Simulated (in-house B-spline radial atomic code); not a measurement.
Checks on a self-consistent run for the dubnium ion Db⁸⁺, [Rn] 5f11. Method: Dirac-Hartree-Fock, average of configuration, Fermi nucleus of rms radius 5.95995 fm. Calculated with an all-electron radial atomic-structure program (B-spline basis).

| orbital | q | ε (Eh) | <1/r> | <r²> | small-component weight |
| --- | --- | --- | --- | --- | --- |
| 1s1/2 | 2 | -5959.41932 | 159.103 | 0.000175786 | 0.17484 |
| 2s1/2 | 2 | -1185.91514 | 41.6479 | 0.00252682 | 0.042427 |
| 2p1/2 | 2 | -1148.92126 | 41.7852 | 0.00167877 | 0.042774 |
| 2p3/2 | 4 | -870.46083 | 26.5987 | 0.002828 | 0.033828 |
| 3s1/2 | 2 | -318.73395 | 14.8416 | 0.0165008 | 0.014827 |
| 3p1/2 | 2 | -301.59512 | 14.7818 | 0.0145968 | 0.014832 |
| 3p3/2 | 4 | -234.73540 | 10.7557 | 0.0205564 | 0.012209 |
| 3d3/2 | 4 | -208.49082 | 10.636 | 0.0152048 | 0.012063 |
| 3d5/2 | 6 | -196.26437 | 9.95339 | 0.0167464 | 0.011468 |
| 4s1/2 | 2 | -92.69519 | 6.33845 | 0.0746652 | 0.0056297 |
| 4p1/2 | 2 | -84.56746 | 6.23718 | 0.0732217 | 0.0055387 |
| 4p3/2 | 4 | -65.82283 | 4.89631 | 0.0973537 | 0.0045869 |
| 4d3/2 | 4 | -53.16379 | 4.71794 | 0.0938005 | 0.0043462 |
| 4d5/2 | 6 | -49.92725 | 4.47616 | 0.100998 | 0.0041235 |
| 5s1/2 | 2 | -26.40687 | 2.87495 | 0.300444 | 0.0019858 |
| 5p1/2 | 2 | -22.85936 | 2.76573 | 0.316895 | 0.001882 |
| 5p3/2 | 4 | -17.80576 | 2.26388 | 0.416706 | 0.0015229 |
| 4f5/2 | 6 | -33.27917 | 4.23763 | 0.0891456 | 0.003751 |
| 4f7/2 | 8 | -32.36649 | 4.14749 | 0.0923764 | 0.0036587 |
| 5d3/2 | 4 | -12.52614 | 2.05183 | 0.487322 | 0.0012941 |
| 5d5/2 | 6 | -11.76123 | 1.95579 | 0.525241 | 0.0012122 |
| 6s1/2 | 2 | -7.75126 | 1.28117 | 1.28092 | 0.00057329 |
| 6p1/2 | 2 | -6.42066 | 1.19397 | 1.45324 | 0.00051259 |
| 6p3/2 | 4 | -5.29358 | 0.988553 | 1.94169 | 0.0003867 |
| 5f5/2 | 4.7143 | -5.69840 | 1.57726 | 0.779704 | 0.00083011 |
| 5f7/2 | 6.2857 | -5.55797 | 1.54089 | 0.812613 | 0.00079931 |

Electron-electron repulsion V_ee = 13430.3161 hartree.

Problem. What total energy follows from the eigenvalues?

Solution. The eigenvalues count the repulsion twice, so E = Σqε - V_ee = -26251.891 - 13430.316 = -39682.208 hartree; the run printed -39682.208.

Problem. Does the Dirac virial theorem hold?

Solution. For a point nucleus E = -2c²Σq·w, with w the small-component weight. Here Σq·w = 1.0541 and c = 137.0360, so the ratio E/(-2c²Σq·w) is 1.002321; the finite nucleus accounts for the departure from 1.

Problem. What diamagnetic shielding (Lamb formula) and susceptibility (Langevin formula) do the radii give?

Solution. σ = (α²/3)Σq<1/r> = 1011.38/(3·137.036²) = 17952 ppm, and χ = -0.79199×10⁻⁶·Σq<r²> = -26.36×10⁻⁶ cm³/mol with Σq<r²> = 33.287 bohr². Both are non-relativistic formulas without the paramagnetism of open shells; for so heavy an element the full relativistic shielding is larger by tens of per cent and can be twice as large.

Time and hardware: a run of the calculation behind this took 1.7 s of wall time on one thread (processor not recorded).
